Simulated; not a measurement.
Program: an electronic-structure code.

Input file:

```yaml
crystal:
  periodic: [false, false, false]
  atoms:
    - { symbol: Ga, position_ang: [0.105011, -0.076612, 0.333163] }
    - { symbol: H, position_ang: [0.082565, -0.514401, 1.808244] }
    - { symbol: Cl, position_ang: [1.974294, 0.523433, -0.583714] }
    - { symbol: "N", position_ang: [-1.302046, 0.004579, -0.78592] }
    - { symbol: H, position_ang: [-2.249705, -0.237138, -0.531878] }
    - { symbol: H, position_ang: [-1.224918, 0.300139, -1.749695] }
basis:
  gaussian: { orbitals: def2-SVPD }
hamiltonian:
  xc: cam_b3lyp
neb:
  order_check: false
  images: 7
  f_tol: 0.2
  max_iterations: 8
  final_atoms:
    - { symbol: Ga, position_ang: [0.105011, -0.076612, 0.333163] }
    - { symbol: H, position_ang: [0.082565, -0.514401, 1.808244] }
    - { symbol: Cl, position_ang: [1.974294, 0.523433, -0.583714] }
    - { symbol: "N", position_ang: [-1.302046, 0.004579, -0.78592] }
    - { symbol: H, position_ang: [-2.249705, -0.237138, -0.531878] }
    - { symbol: H, position_ang: [-1.224918, 0.300139, -1.749695] }
  initial_path: idpp
```

Run as:

```bash
$ dft run input.yaml --threads 4 --pin off --max-ram 5120MiB --backend cpu --events-out ev --progress --plain --runs-dir out
```

Problem. What happens when this is run?

Solution. The input was rejected before any iteration.

```
Error: invalid value for `neb.final_atoms`: is identical to crystal.atoms — the two endpoints must differ for a path to exist
```

The CAM-B3LYP/def2-SVPD path search behind this (6 atoms in its input) lasted 0.02 s of wall time on 4 threads of Intel Xeon 6975P-C (Granite Rapids). The host was shared, and the program was a development build.
